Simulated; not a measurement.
Species: Al19As19H44 rod of 8 cages (charge 0, multiplicity 1).

Calculation: PBE-D3(BJ)/def2-SVP run with an electronic-structure code. No frequencies were computed at this level.

Input:
```yaml
crystal:
  periodic: [false, false, false]
  atoms:
    - { symbol: Al, position_ang: [-2.10692, 0.711763, -0.699398] }
    - { symbol: As, position_ang: [-3.589418, -0.687686, 0.725417] }
    - { symbol: As, position_ang: [-0.720985, -0.707944, -2.131833] }
    - { symbol: As, position_ang: [-0.763534, 2.107891, 0.704114] }
    - { symbol: Al, position_ang: [-4.963891, -2.111963, -0.703303] }
    - { symbol: Al, position_ang: [-2.130093, -2.116424, -3.501218] }
    - { symbol: Al, position_ang: [-2.124402, -2.110285, 2.131726] }
    - { symbol: Al, position_ang: [0.698398, -2.085416, -0.707975] }
    - { symbol: Al, position_ang: [0.691853, 0.690396, -3.548871] }
    - { symbol: Al, position_ang: [0.731904, 0.720804, 2.114124] }
    - { symbol: Al, position_ang: [0.730218, 3.543648, -0.7016] }
    - { symbol: As, position_ang: [-3.555261, -3.533574, -2.14152] }
    - { symbol: As, position_ang: [-0.691093, -3.514827, 0.706946] }
    - { symbol: As, position_ang: [-0.668839, -0.696746, 3.517784] }
    - { symbol: As, position_ang: [2.089598, -0.703373, 0.722944] }
    - { symbol: As, position_ang: [2.139166, 2.150724, -2.095969] }
    - { symbol: Al, position_ang: [-2.104629, -4.935371, -0.708846] }
    - { symbol: Al, position_ang: [3.547979, 0.725761, -0.696743] }
    - { symbol: As, position_ang: [-6.425575, -3.549199, 0.716934] }
    - { symbol: As, position_ang: [-3.522213, -3.527509, 3.538456] }
    - { symbol: As, position_ang: [2.132304, 2.145052, 3.517066] }
    - { symbol: As, position_ang: [2.102087, 4.929033, 0.740683] }
    - { symbol: Al, position_ang: [-4.950033, -4.95387, -3.570344] }
    - { symbol: Al, position_ang: [-4.954991, -4.948366, 2.12798] }
    - { symbol: Al, position_ang: [3.531045, 3.482513, -3.556085] }
    - { symbol: Al, position_ang: [3.523844, 3.537355, 2.116585] }
    - { symbol: As, position_ang: [-3.561416, -6.360289, 0.687019] }
    - { symbol: As, position_ang: [4.975591, 2.117394, 0.690259] }
    - { symbol: Al, position_ang: [-7.758947, -4.930833, -0.708587] }
    - { symbol: Al, position_ang: [3.54733, 6.375059, -0.710535] }
    - { symbol: As, position_ang: [-6.353391, -6.378078, -2.103104] }
    - { symbol: As, position_ang: [4.928693, 4.92576, -2.161969] }
    - { symbol: Al, position_ang: [-4.931778, -7.757912, -0.704875] }
    - { symbol: Al, position_ang: [6.3783, 3.55257, -0.698237] }
    - { symbol: As, position_ang: [4.940342, 4.979142, 3.566943] }
    - { symbol: As, position_ang: [4.964768, 7.804283, 0.671042] }
    - { symbol: Al, position_ang: [6.363813, 6.389301, 2.114642] }
    - { symbol: As, position_ang: [7.787198, 4.979137, 0.720875] }
    - { symbol: H, position_ang: [-3.048305, 1.621639, -1.587746] }
    - { symbol: H, position_ang: [-4.399699, 0.161545, 1.62486] }
    - { symbol: H, position_ang: [-1.629081, 3.028546, 1.619401] }
    - { symbol: H, position_ang: [-5.845843, -1.22769, -1.620401] }
    - { symbol: H, position_ang: [-1.232166, -3.014117, -4.449968] }
    - { symbol: H, position_ang: [-3.027501, -1.180597, -4.375425] }
    - { symbol: H, position_ang: [1.609039, -3.063487, -1.642612] }
    - { symbol: H, position_ang: [1.593666, -0.170546, -4.452566] }
    - { symbol: H, position_ang: [-0.1706, 1.615577, -4.419325] }
    - { symbol: H, position_ang: [-0.193057, 4.439959, -1.611799] }
    - { symbol: H, position_ang: [0.176799, -4.460394, 1.598052] }
    - { symbol: H, position_ang: [-1.57883, 0.192933, 4.466202] }
    - { symbol: H, position_ang: [0.175161, -1.557214, 4.406779] }
    - { symbol: H, position_ang: [3.047118, -1.611096, 1.653191] }
    - { symbol: H, position_ang: [-1.255618, -5.862876, -1.586819] }
    - { symbol: H, position_ang: [4.446202, -0.223413, -1.592852] }
    - { symbol: H, position_ang: [-7.22669, -2.64718, 1.569332] }
    - { symbol: H, position_ang: [-4.481155, -2.640886, 4.431389] }
    - { symbol: H, position_ang: [-2.645329, -4.44998, 4.422977] }
    - { symbol: H, position_ang: [1.210408, 2.995991, 4.426781] }
    - { symbol: H, position_ang: [3.00265, 1.206718, 4.465647] }
    - { symbol: H, position_ang: [1.256751, 5.834702, 1.627174] }
    - { symbol: H, position_ang: [-4.050499, -5.848204, -4.411724] }
    - { symbol: H, position_ang: [-5.8792, -4.05768, -4.415512] }
    - { symbol: H, position_ang: [-5.852704, -5.822393, 3.049825] }
    - { symbol: H, position_ang: [4.44958, 2.636895, -4.447394] }
    - { symbol: H, position_ang: [2.623889, 4.489611, -4.473982] }
    - { symbol: H, position_ang: [-2.652437, -7.263502, 1.608138] }
    - { symbol: H, position_ang: [5.862214, 1.227628, 1.599916] }
    - { symbol: H, position_ang: [-8.686223, -4.046448, -1.632562] }
    - { symbol: H, position_ang: [-8.703411, -5.852874, 0.224707] }
    - { symbol: H, position_ang: [2.635642, 7.267984, -1.633554] }
    - { symbol: H, position_ang: [-7.27601, -7.273868, -3.014752] }
    - { symbol: H, position_ang: [5.830372, 5.834807, -3.007416] }
    - { symbol: H, position_ang: [-4.059553, -8.687799, -1.617319] }
    - { symbol: H, position_ang: [-5.830222, -8.707613, 0.189887] }
    - { symbol: H, position_ang: [7.283253, 2.655905, -1.62188] }
    - { symbol: H, position_ang: [4.050918, 5.859473, 4.422168] }
    - { symbol: H, position_ang: [5.860347, 4.03781, 4.401827] }
    - { symbol: H, position_ang: [4.090809, 8.675016, 1.644928] }
    - { symbol: H, position_ang: [5.872031, 8.638424, -0.163355] }
    - { symbol: H, position_ang: [7.269077, 7.280954, 2.990439] }
    - { symbol: H, position_ang: [8.6589, 4.079224, 1.632244] }
    - { symbol: H, position_ang: [8.680329, 5.895714, -0.173959] }
basis:
  gaussian: { orbitals: def2-svp }
hamiltonian:
  xc: pbe
  dispersion: d3bj
relax:
  max_steps: 150
  f_tol: 0.02
scf:
  lower_state_search: "off"
```

Output:

```
[...]
13116 factors; their error is unknown
mean field -1281645.41005798 eV, -47099.6000891702 hartree, gradient 8.5e-6 eV, S^2 0.000000; 0 other end points of the search recorded, 0 dependent functions left out
reference -1281645.41021139 eV, -47099.6000948080 hartree; 459, 459 occupied and 711, 711 virtual orbitals, 13116 factors
relax step   3: F+E_penalty+E_count = -1281651.78143091 eV  Δ(F+E_penalty+E_count) = -5.202e-1 eV  max|allowed force component| = 1.128e-1 eV/Å  Δτ_max = 0.1939 Å  (21 SCF iters, accepted)
these checks for a lower state are left out or cut short: stability, starts, cluster_reference, orbital_swaps, neighbouring_geometries, increment
13116 factors; their error is unknown
mean field evaluation 32: about -1281646.4267 eV, gradient 8.0e0 eV
mean field -1281645.50513333 eV, -47099.6035831249 hartree, gradient 3.1e-6 eV, S^2 0.000000; 0 other end points of the search recorded, 0 dependent functions left out
reference -1281645.50528715 eV, -47099.6035887775 hartree; 459, 459 occupied and 711, 711 virtual orbitals, 13116 factors
relax step   4: F+E_penalty+E_count = -1281651.83774911 eV  Δ(F+E_penalty+E_count) = -5.632e-2 eV  max|allowed force component| = 4.686e-2 eV/Å  Δτ_max = 0.1027 Å  (21 SCF iters, accepted)
these checks for a lower state are left out or cut short: stability, starts, cluster_reference, orbital_swaps, neighbouring_geometries, increment
13116 factors; their error is unknown
mean field -1281645.42896344 eV, -47099.6007839329 hartree, gradient 5.5e-6 eV, S^2 0.000000; 0 other end points of the search recorded, 0 dependent functions left out
reference -1281645.42911726 eV, -47099.6007895858 hartree; 459, 459 occupied and 711, 711 virtual orbitals, 13116 factors
relax step   5: F+E_penalty+E_count = -1281651.75240591 eV  Δ(F+E_penalty+E_count) = +8.534e-2 eV  max|allowed force component| = 5.271e-1 eV/Å  Δτ_max = 0.2000 Å  (21 SCF iters, rejected (line search))
these checks for a lower state are left out or cut short: stability, starts, cluster_reference, orbital_swaps, neighbouring_geometries, increment
13116 factors; their error is unknown
mean field -1281645.53225928 eV, -47099.6045799851 hartree, gradient 3.0e-6 eV, S^2 0.000000; 0 other end points of the search recorded, 0 dependent functions left out
reference -1281645.53241330 eV, -47099.6045856453 hartree; 459, 459 occupied and 711, 711 virtual orbitals, 13116 factors
relax step   6: F+E_penalty+E_count = -1281651.85392097 eV  Δ(F+E_penalty+E_count) = -1.617e-2 eV  max|allowed force component| = 2.182e-2 eV/Å  Δτ_max = 0.0839 Å  (20 SCF iters, accepted)
these checks for a lower state are left out or cut short: stability, starts, cluster_reference, orbital_swaps, neighbouring_geometries, increment
13116 factors; their error is unknown
mean field -1281645.53611686 eV, -47099.6047217484 hartree, gradient 2.5e-6 eV, S^2 0.000000; 0 other end points of the search recorded, 0 dependent functions left out
reference -1281645.53627083 eV, -47099.6047274068 hartree; 459, 459 occupied and 711, 711 virtual orbitals, 13116 factors
relax step   7: F+E_penalty+E_count = -1281651.85788378 eV  Δ(F+E_penalty+E_count) = -3.963e-3 eV  max|allowed force component| = 2.231e-2 eV/Å  Δτ_max = 0.0344 Å  (22 SCF iters, accepted)
these checks for a lower state are left out or cut short: stability, starts, cluster_reference, orbital_swaps, neighbouring_geometries, increment
13116 factors; their error is unknown
mean field evaluation 64: about -1281645.5338 eV, gradient 7.3e-4 eV
mean field -1281645.53379243 eV, -47099.6046363275 hartree, gradient 2.5e-6 eV, S^2 0.000000; 0 other end points of the search recorded, 0 dependent functions left out
reference -1281645.53394634 eV, -47099.6046419835 hartree; 459, 459 occupied and 711, 711 virtual orbitals, 13116 factors
relax step   8: F+E_penalty+E_count = -1281651.86098470 eV  Δ(F+E_penalty+E_count) = -3.101e-3 eV  max|allowed force component| = 1.443e-2 eV/Å  Δτ_max = 0.0382 Å  (22 SCF iters, accepted)
these checks for a lower state are left out or cut short: stability, starts, cluster_reference, orbital_swaps, neighbouring_geometries, increment
13116 factors; their error is unknown
mean field -1281645.53057717 eV, -47099.6045181688 hartree, gradient 2.4e-6 eV, S^2 0.000000; 0 other end points of the search recorded, 0 dependent functions left out
reference -1281645.53073102 eV, -47099.6045238225 hartree; 459, 459 occupied and 711, 711 virtual orbitals, 13116 factors
relax step   9: F+E_penalty+E_count = -1281651.86274423 eV  Δ(F+E_penalty+E_count) = -1.760e-3 eV  max|allowed force component| = 1.711e-2 eV/Å  Δτ_max = 0.0480 Å  (22 SCF iters, accepted)
these checks for a lower state are left out or cut short: stability, starts, cluster_reference, orbital_swaps, neighbouring_geometries, increment
13116 factors; their error is unknown
mean field -1281645.52933042 eV, -47099.6044723514 hartree, gradient 2.4e-6 eV, S^2 0.000000; 0 other end points of the search recorded, 0 dependent functions left out
reference -1281645.52948419 eV, -47099.6044780025 hartree; 459, 459 occupied and 711, 711 virtual orbitals, 13116 factors
relax step  10: F+E_penalty+E_count = -1281651.86387928 eV  Δ(F+E_penalty+E_count) = -1.135e-3 eV  max|allowed force component| = 1.921e-2 eV/Å  Δτ_max = 0.0315 Å  (22 SCF iters, accepted)
Total energy: -1281651.86403305 eV, -47099.8372683795 hartree
Atom 0 at    -2.261628     0.696412    -0.877550 Å, force     0.000404     0.003965    -0.001354 eV/Å
Atom 1 at    -3.624314    -0.775834     0.596703 Å, force     0.000839     0.002698     0.005590 eV/Å
Atom 2 at    -0.686646    -0.684560    -2.105834 Å, force    -0.000269     0.000147    -0.002980 eV/Å
Atom 3 at    -0.719610     2.127975     0.594695 Å, force     0.002030     0.000017     0.001801 eV/Å
Atom 4 at    -5.189109    -2.250125    -0.805957 Å, force    -0.000602     0.005943     0.006039 eV/Å
Atom 5 at    -2.186246    -2.159176    -3.601907 Å, force    -0.002494    -0.005598    -0.006513 eV/Å
Atom 6 at    -2.255202    -2.248807     1.954499 Å, force    -0.003957    -0.002923    -0.008045 eV/Å
Atom 7 at     0.692965    -2.259625    -0.876467 Å, force     0.002668     0.001994    -0.000708 eV/Å
Atom 8 at     0.713159     0.721578    -3.619529 Å, force    -0.002938    -0.006714    -0.008874 eV/Å
Atom 9 at     0.675041     0.676825     1.948115 Å, force    -0.003109    -0.002811    -0.003328 eV/Å
Atom 10 at     0.647829     3.605740    -0.872137 Å, force    -0.002465     0.000501    -0.001893 eV/Å
Atom 11 at    -3.577812    -3.571677    -2.069803 Å, force    -0.001504    -0.002100    -0.006759 eV/Å
Atom 12 at    -0.781624    -3.618784     0.598262 Å, force     0.003875     0.000650     0.005465 eV/Å
Atom 13 at    -0.764655    -0.760547     3.368935 Å, force     0.002003    -0.004892    -0.001558 eV/Å
Atom 14 at     2.126007    -0.718187     0.594569 Å, force    -0.002631     0.005490    -0.000119 eV/Å
Atom 15 at     2.207863     2.208095    -2.100162 Å, force     0.002645     0.004375    -0.000693 eV/Å
Atom 16 at    -2.254671    -5.182073    -0.806466 Å, force     0.004563    -0.001476     0.005193 eV/Å
Atom 17 at     3.605610     0.649531    -0.870491 Å, force    -0.003917    -0.007323    -0.005292 eV/Å
Atom 18 at    -6.482093    -3.732893     0.705371 Å, force     0.000299     0.008290     0.001132 eV/Å
Atom 19 at    -3.658496    -3.653214     3.416898 Å, force    -0.003759    -0.006600     0.001595 eV/Å
Atom 20 at     2.145514     2.147251     3.387449 Å, force    -0.005923     0.001429    -0.005174 eV/Å
Atom 21 at     2.186068     5.019147     0.625485 Å, force     0.004996    -0.000594     0.008689 eV/Å
Atom 22 at    -5.012637    -5.007797    -3.615123 Å, force    -0.010756    -0.008480     0.000567 eV/Å
Atom 23 at    -5.257316    -5.253206     2.191407 Å, force    -0.008580    -0.006958    -0.005146 eV/Å
Atom 24 at     3.533539     3.529480    -3.739948 Å, force     0.002400    -0.001173    -0.003056 eV/Å
Atom 25 at     3.611083     3.613611     2.011561 Å, force     0.003762     0.003206    -0.005400 eV/Å
Atom 26 at    -3.737314    -6.476566     0.703972 Å, force     0.009867     0.001902    -0.001232 eV/Å
Atom 27 at     5.016965     2.188443     0.625977 Å, force     0.000534     0.007814     0.006847 eV/Å
Atom 28 at    -8.122109    -5.152426    -0.666105 Å, force    -0.004101    -0.006465     0.004565 eV/Å
Atom 29 at     3.548897     6.512045    -0.822300 Å, force     0.008053    -0.001927     0.006920 eV/Å
Atom 30 at    -6.364523    -6.360561    -1.971682 Å, force     0.012610     0.013248    -0.009275 eV/Å
Atom 31 at     4.965173     4.967951    -2.104637 Å, force     0.004223     0.001601    -0.000246 eV/Å
Atom 32 at    -5.154386    -8.118043    -0.667889 Å, force    -0.007016    -0.004819     0.004223 eV/Å
Atom 33 at     6.509381     3.551629    -0.822021 Å, force    -0.004874     0.008803     0.005546 eV/Å
Atom 34 at     5.044118     5.046813     3.495462 Å, force     0.004870     0.006617     0.006418 eV/Å
Atom 35 at     5.068826     7.764126     0.809460 Å, force    -0.006594     0.003849    -0.004993 eV/Å
Atom 36 at     6.643681     6.647974     2.389385 Å, force    -0.015691    -0.019206    -0.010505 eV/Å
Atom 37 at     7.759781     5.072157     0.809766 Å, force     0.003921    -0.005136    -0.000446 eV/Å
Atom 38 at    -3.143647     1.779941    -1.649112 Å, force    -0.000665    -0.001126     0.002660 eV/Å
Atom 39 at    -4.350838     0.104129     1.619245 Å, force     0.000678    -0.002363    -0.005100 eV/Å
Atom 40 at    -1.445874     3.012431     1.613366 Å, force     0.000952    -0.000558    -0.003320 eV/Å
Atom 41 at    -6.115228    -1.198408    -1.573494 Å, force     0.001492    -0.001905     0.001553 eV/Å
Atom 42 at    -1.133885    -3.093827    -4.374897 Å, force    -0.003921     0.001466     0.002955 eV/Å
Atom 43 at    -3.134703    -1.088401    -4.331864 Å, force    -0.000418    -0.002049     0.001709 eV/Å
Atom 44 at     1.774057    -3.144261    -1.648294 Å, force     0.000426    -0.001791     0.002332 eV/Å
Atom 45 at     1.807426    -0.185827    -4.364691 Å, force    -0.002276     0.002493     0.001747 eV/Å
Atom 46 at    -0.198402     1.820621    -4.352385 Å, force     0.001325    -0.001093     0.001580 eV/Å
Atom 47 at    -0.223298     4.698461    -1.640450 Å, force     0.001107     0.002218     0.002573 eV/Å
Atom 48 at     0.096514    -4.347274     1.620948 Å, force    -0.002569     0.001216    -0.005120 eV/Å
Atom 49 at    -1.511914     0.124589     4.362071 Å, force     0.001229     0.003367     0.003606 eV/Å
Atom 50 at     0.120034    -1.511085     4.360441 Å, force     0.000055     0.003935     0.000683 eV/Å
Atom 51 at     3.008619    -1.445611     1.613546 Å, force     0.002344    -0.001730    -0.000273 eV/Å
Atom 52 at    -1.202328    -6.107182    -1.574514 Å, force    -0.001987     0.001770     0.001555 eV/Å
Atom 53 at     4.697464    -0.222820    -1.638797 Å, force     0.002575     0.001751     0.003507 eV/Å
Atom 54 at    -7.283507    -2.826071     1.640608 Å, force     0.000510    -0.004432    -0.001875 eV/Å
Atom 55 at    -4.325262    -2.696381     4.404977 Å, force     0.002915     0.000276     0.002543 eV/Å
Atom 56 at    -2.700801    -4.318954     4.405093 Å, force    -0.001243     0.004184     0.000928 eV/Å
Atom 57 at     1.375117     3.012071     4.380014 Å, force     0.002290    -0.000662    -0.000641 eV/Å
Atom 58 at     3.009865     1.377552     4.380418 Å, force     0.003398    -0.000531     0.003391 eV/Å
Atom 59 at     1.462449     5.926148     1.625533 Å, force    -0.002738    -0.001875    -0.003388 eV/Å
Atom 60 at    -4.001933    -5.983848    -4.395841 Å, force     0.002783    -0.001283    -0.001719 eV/Å
Atom 61 at    -5.988773    -3.997720    -4.397035 Å, force     0.000230     0.001195    -0.000438 eV/Å
Atom 62 at    -6.019656    -6.016381     3.369741 Å, force     0.001745     0.001392    -0.002795 eV/Å
Atom 63 at     4.651818     2.629057    -4.448808 Å, force    -0.000024     0.003402     0.000759 eV/Å
Atom 64 at     2.635356     4.642620    -4.458911 Å, force     0.001880     0.002058    -0.000476 eV/Å
Atom 65 at    -2.828980    -7.276991     1.638339 Å, force    -0.002923    -0.001064     0.000418 eV/Å
Atom 66 at     5.924277     1.464785     1.625314 Å, force     0.000281    -0.004160    -0.000067 eV/Å
Atom 67 at    -8.956754    -4.110701    -1.561112 Å, force     0.003194    -0.003458     0.002977 eV/Å
Atom 68 at    -8.856782    -6.106653     0.401331 Å, force     0.000158     0.002381    -0.000112 eV/Å
Atom 69 at     2.738804     7.649810    -1.586420 Å, force    -0.002094     0.002383    -0.001981 eV/Å
Atom 70 at    -7.228018    -7.224028    -2.896069 Å, force    -0.003738    -0.003516     0.002849 eV/Å
Atom 71 at     5.906370     5.907957    -2.863886 Å, force    -0.003095    -0.002323     0.000795 eV/Å
Atom 72 at    -4.111267    -8.950390    -1.563550 Å, force    -0.004092     0.003605     0.003490 eV/Å
Atom 73 at    -6.107432    -8.855064     0.399098 Å, force     0.002919     0.000751    -0.000884 eV/Å
Atom 74 at     7.647590     2.742321    -1.586145 Å, force     0.002958    -0.002728    -0.002192 eV/Å
Atom 75 at     4.189589     5.820801     4.492854 Å, force     0.002237    -0.002877    -0.003383 eV/Å
Atom 76 at     5.818885     4.193524     4.493347 Å, force    -0.003086     0.002163    -0.004059 eV/Å
Atom 77 at     4.289168     8.782541     1.636117 Å, force     0.001346     0.002622     0.000632 eV/Å
Atom 78 at     5.938446     8.759838     0.047581 Å, force    -0.000032     0.000039     0.006187 eV/Å
Atom 79 at     7.521003     7.524794     3.384435 Å, force     0.005942     0.006001     0.005417 eV/Å
Atom 80 at     8.779435     4.293907     1.636452 Å, force     0.001559     0.002555    -0.000838 eV/Å
Atom 81 at     8.753930     5.942420     0.046910 Å, force     0.002991     0.000958     0.004809 eV/Å
Dipole moment:     6.335477     6.330598     5.784081 e Å
Checks for a lower state left out: stability, starts, cluster_reference, orbital_swaps, neighbouring_geometries, increment
```

Cost: around 80 core-minutes (rough).
